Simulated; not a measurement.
Isolated molecules relaxed with PBE0-D4/def2-TZVP; ΔE leaves out vibrations. CBS: MP2 limit from def2 TZ/QZ plus the TZ coupled-cluster correction, frozen cores. DFT in def2-TZVPP. B3LYP here is the variant with VWN-RPA as its local correlation; programs differ in this. Each species was taken in one conformer, which may not be the lowest.

`COC(=N)[SiH2]F` + `BNC` → `BN(C)[SiH2]F` + `COC=N`  (ligand exchange at the Si–C bond)

`COC(=N)[SiH2]F`:

```xyz
12

C     1.369    0.279   -1.575
O     0.808    0.551   -0.294
C    -0.253   -0.191    0.060
N    -0.728   -1.082   -0.701
Si   -0.880    0.285    1.778
F    -2.131   -0.675    2.051
H     2.204    0.967   -1.684
H     0.627    0.443   -2.359
H     1.710   -0.756   -1.631
H    -1.526   -1.540   -0.270
H    -1.345    1.689    1.811
H     0.146    0.032    2.815
```

`BNC`:

Z-matrix (Å, degrees):
```
C
N 1 1.444
H 1 1.090 2 109.0
H 1 1.094 2 111.6 3 119.5
H 1 1.094 2 111.6 3 -119.5
B 2 1.383 1 126.9 3 0.1
H 2 1.008 1 113.9 3 -179.9
H 6 1.197 2 118.8 1 180.0
H 6 1.199 2 118.9 1 -0.0
```

`BN(C)[SiH2]F`:

```xyz
12

B    -1.326    0.953    0.121
N    -0.160    0.180    0.087
C     0.863    0.281    1.125
Si    0.138   -0.937   -1.204
F     0.178   -2.426   -0.620
H    -2.140    0.817   -0.746
H    -1.486    1.737    1.013
H     0.590    1.064    1.833
H     0.964   -0.661    1.670
H     1.838    0.527    0.693
H    -0.944   -0.846   -2.201
H     1.486   -0.690   -1.769
```

`COC=N`:

```xyz
9

C     0.031   -0.624    1.129
O     0.447    0.618    0.577
C     0.167    0.799   -0.711
N    -0.427   -0.058   -1.420
H     0.335   -0.602    2.173
H    -1.051   -0.739    1.045
H     0.508   -1.456    0.607
H     0.528    1.780   -1.030
H    -0.538    0.281   -2.369
```

```json
{"level": "ωB97M-V", "ΔE (kJ/mol)": "-60.1", "difference from CCSD(T)/CBS": "1.7"}
{"level": "B2PLYP", "ΔE (kJ/mol)": "-58.8", "difference from CCSD(T)/CBS": "3.0"}
{"level": "PBE", "ΔE (kJ/mol)": "-46.5", "difference from CCSD(T)/CBS": "15.3"}
{"level": "PBE0", "ΔE (kJ/mol)": "-53.7", "difference from CCSD(T)/CBS": "8.1"}
{"level": "B3LYP", "ΔE (kJ/mol)": "-53.8", "difference from CCSD(T)/CBS": "8.0"}
{"level": "HF/def2-TZVPP", "ΔE (kJ/mol)": "-69.5", "difference from CCSD(T)/CBS": "-7.7"}
{"level": "CCSD/def2-TZVPP", "ΔE (kJ/mol)": "-64.0", "difference from CCSD(T)/CBS": "-2.2"}
{"level": "CCSD(T)/def2-TZVPP", "ΔE (kJ/mol)": "-62.5", "difference from CCSD(T)/CBS": "-0.7"}
{"level": "HF/def2-QZVPP", "ΔE (kJ/mol)": "-70.4", "difference from CCSD(T)/CBS": "-8.6"}
{"level": "CCSD/CBS(def2)", "ΔE (kJ/mol)": "-63.3", "difference from CCSD(T)/CBS": "-1.5"}
{"level": "CCSD(T)/CBS", "ΔE (kJ/mol)": "-61.8", "difference from CCSD(T)/CBS": "0"}
```

Largest T1 diagnostic among the species: 0.014.

In def2-TZVPP, CCSD(T) changes the Hartree–Fock value by +7.1 kJ/mol (the triples alone add +1.6 kJ/mol) and MP2 changes it by +3.5 kJ/mol. From PBE to PBE0 (25 % exact exchange), in def2-TZVPP and without D4, ΔE moves by −7.2 kJ/mol.

CCSD(T)/CBS has its own doubt, a few kJ/mol and more with outer-core shells, so smaller differences from it don't rank the levels.

Wall-clock times of runs on species here (9 to 12 atoms): PBE0-D4/def2-TZVPP single point (4 runs), 0.85 to 3.9 s each; B97M-V/def2-TZVPP single point (2 runs), 2.5 to 9.5 s each; wB97M-V/def2-TZVPP single point (4 runs), 3 to 15 s each; PBE0-D4/def2-TZVP relaxation (4 runs), 4.7 to 40 s each; PBE0-D4/def2-TZVP vibrational analysis (2 runs), 28 to 98 s each; CCSD(T)/def2-TZVPP single point (4 runs), 10 s to 6.5 min each. They ran on 2 to 4 threads of Arm Neoverse V1 or Arm Neoverse V2. The hosts were shared, and the program was a development build.
